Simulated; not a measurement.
Reactions of CH7B2ClSi (`BC([SiH3])BCl`).

Calculated with an electronic-structure code (gas phase, PBE0-D4/def2-TZVP geometries, no zero-point term in ΔE). CCSD(T)/CBS adds triple-zeta CCSD(T) − MP2 to the extrapolated MP2 energy (def2 sets, frozen cores). Functionals use def2-TZVPP. Elements past krypton have def2 core potentials. For Ge, I, Se, Y outer-core shells are correlated without core-valence functions, which leaves a few kJ/mol of doubt a bond. Scalar relativity is left out up to krypton. One conformer a species, not always the lowest. Close contacts that the SMILES don't draw, and that count in the energies: I···B 2.47 Å in `BC(Cl)I`; O···B 1.66 Å in `BC(O)O`; O···B 1.70 Å in `BC(O)OBCl`.

```
                                                                        reaction  PBE0-D4 (eV)  MP2/CBS(def2) (eV)
`BC([SiH3])BCl` + `C[N](C)[Y]([OH])[OH]` → `C[N](C)[Y]([OH])[O][SiH3]` + `BCBCl`         -0.78               -0.85
                       `BC([SiH3])BCl` + `CC(Cl)I` → `BC(Cl)I` + `CC([SiH3])BCl`          0.20                0.25
                                               `BC([SiH3])BCl` → `CB(Cl)B[SiH3]`          0.55                0.80
                           `BC([SiH3])BCl` + `BC(O)O` → `BC(O)OBCl` + `BC[SiH3]`         -0.86               -0.89
  `BC([SiH3])BCl` + `[SiH3][Se][GeH3]` → `[SiH3][Se]BCl` + `B[CH]([SiH3])[GeH3]`          0.31                0.19
             `BC([SiH3])BCl` + `CB([SiH3])Cl` → `CB([SiH3])BCl` + `BC([SiH3])Cl`          2.26                2.41
                 `BC([SiH3])BCl` + `[SiH3]OCCS` → `BOCCS` + `[SiH3]C([SiH3])BCl`         -0.46               -0.41
                     `BC([SiH3])BCl` + `C#C[SeH]` → `ClB[SeH]` + `BC([SiH3])C#C`         -0.62               -0.64
                                               `BC([SiH3])BCl` → `CB([SiH3])BCl`          0.63                0.89
```

(1) Give the CCSD(T)/CBS values in the same order. (Best estimate.)

Largest T1 diagnostic: 0.014, for `C[N](C)[Y]([OH])[OH]`.

Results:

(1) The calculation gave: -0.88, 0.25, 0.65, -0.92, 0.20, 2.28, -0.44, -0.63, 0.74 eV.

Wall-clock times of runs on species here (5 to 17 atoms): PBE0-D4/def2-TZVPP single point (23 runs), 1.1 to 8 s each on 2 to 4 threads, plus one NVIDIA H100 GPU for 2 of the runs; PBE0-D4/def2-TZVP vibrational analysis (14 runs), 39 s to 7.9 min each on 2 to 4 threads, plus one NVIDIA H100 GPU for one of the runs. They ran on various AMD EPYC, Arm Neoverse and Intel Xeon processors (where recorded). Some hosts and some GPUs were shared, so the times are rough. The program was a development build.
